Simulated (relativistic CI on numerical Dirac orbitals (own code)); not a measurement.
## Energy levels of Np65+

Method of calculation: Dirac-Coulomb-Breit CI, separate exchange-only KLI orbitals for each configuration, QED by a radiative potential, unscaled Slater integrals (own radial code, finite nucleus).

Configurations in the expansion (outside the closed core [Ne]): 3s²3p⁶3d¹⁰, 3s²3p⁶3d⁹4s, 3s²3p⁶3d⁹4p, 3s²3p⁶3d⁹4d, 3s²3p⁵3d¹⁰4s, 3s²3p⁶3d⁹4f, 3s²3p⁵3d¹⁰4p, 3s²3p⁶3d⁸4s², 3s²3p⁶3d⁸4s4p, 3s²3p⁵3d¹⁰4d, 3s²3p⁶3d⁹5s, 3s3p⁶3d¹⁰4s, 3s²3p⁵3d¹⁰4f, 3s²3p⁶3d⁸4s4d, 3s²3p⁶3d⁸4p², 3s²3p⁶3d⁹5p, 3s²3p⁵3d⁹4s², 3s²3p⁶3d⁸4p4d, 3s²3p⁶3d⁹5d, 3s3p⁶3d¹⁰4p, 3s²3p⁵3d⁹4s4p, 3s²3p⁶3d⁹5f, 3s²3p⁶3d⁹5g, 3s²3p⁶3d⁸4d², 3s²3p⁵3d⁹4s4d, 3s3p⁶3d¹⁰4d, 3s²3p⁵3d⁹4p², 3s²3p⁴3d¹⁰4s², 3s3p⁶3d⁹4s², 3s²3p⁵3d¹⁰5s, 3s²3p⁶3d⁹6s, 3s3p⁶3d¹⁰4f, 3s²3p⁵3d⁹4p4d, 3s²3p⁶3d⁹6p, 3s²3p⁵3d¹⁰5p, 3s²3p⁶3d⁹6d. Levels of other configurations are missing.

```csv
No.,Configuration,Term,J,E (eV),%,Next component (%),Landé g
1,3s²3p⁶3d¹⁰,¹S,0,0.00,100,,
2,3s²3p⁶3d⁹4s,³D,3,2757.02,100,,1.316
3,3s²3p⁶3d⁹4s,¹D,2,2759.78,59,41 ³D,1.049
4,3s²3p⁶3d⁹4p,³P°,2,2904.57,50,34 ³D°,1.277
5,3s²3p⁶3d⁹4p,³F°,3,2905.86,45,33 ¹F°,1.092
6,3s²3p⁶3d⁹4s,³D,1,2956.18,100,,0.477
7,3s²3p⁶3d⁹4s,³D,2,2957.75,59,41 ¹D,1.080
8,3s²3p⁶3d⁹4p,³F°,2,3103.29,76,19 ¹D°,0.745
9,3s²3p⁶3d⁹4p,³D°,1,3108.56,50,32 ¹P°,0.820
10,3s²3p⁶3d⁹4p,³F°,4,3251.83,100,,1.235
11,3s²3p⁶3d⁹4p,¹D°,2,3254.22,48,40 ³P°,1.190
12,3s²3p⁶3d⁹4p,¹P°,1,3255.82,60,31 ³P°,1.091
13,3s²3p⁶3d⁹4p,³D°,3,3259.07,71,26 ¹F°,1.224
14,3s²3p⁶3d⁹4p,³P°,0,3446.91,100,,
15,3s²3p⁶3d⁹4p,³P°,1,3451.89,49,41 ³D°,1.025
16,3s²3p⁶3d⁹4p,³F°,3,3452.95,53,40 ¹F°,1.052
17,3s²3p⁶3d⁹4p,³D°,2,3455.73,52,20 ¹D°,1.063
18,3s²3p⁶3d⁹4d,³P,1,3456.05,47,37 ³S,1.538
19,3s²3p⁶3d⁹4d,³G,4,3463.02,51,40 ¹G,1.032
20,3s²3p⁶3d⁹4d,³D,2,3465.01,50,28 ³P,1.168
21,3s²3p⁶3d⁹4d,³F,3,3468.65,49,23 ¹F,1.071
22,3s²3p⁵3d¹⁰4s,³P°,2,3486.68,96,2 3s²3p⁶3d⁹4p ³D°,1.470
23,3s²3p⁵3d¹⁰4s,¹P°,1,3491.27,65,33 ³P°,1.148
24,3s²3p⁶3d⁹4d,¹P,1,3530.09,57,25 ³S,1.150
25,3s²3p⁶3d⁹4d,³G,5,3532.45,100,,1.186
26,3s²3p⁶3d⁹4d,³D,3,3538.30,61,36 ¹F,1.183
27,3s²3p⁶3d⁹4d,¹D,2,3540.12,48,43 ³P,1.175
28,3s²3p⁶3d⁹4d,³F,4,3540.89,81,19 ¹G,1.188
29,3s²3p⁶3d⁹4d,³P,0,3572.47,73,27 ¹S,
30,3s²3p⁵3d¹⁰4p,³P,1,3633.72,47,30 ³S,1.468
```

Energies count from the lowest computed level; ° marks odd parity.

The mean weight of the leading LS term, summed over parents, in these 30 levels is 66 %, and that of the leading jj configuration (from the same eigenvectors) 99 %, so the LS labels are nominal.

At this charge energies of transitions that change n are usually good to better than 1 %, and those within a shell (Δn = 0) to a few per cent.

LS names give the leading component of a level, which can be under half, so a name can repeat, a term be missing and a line seem to break the LS rules.

The run behind this needed 5.1 s on one thread (processor not recorded).
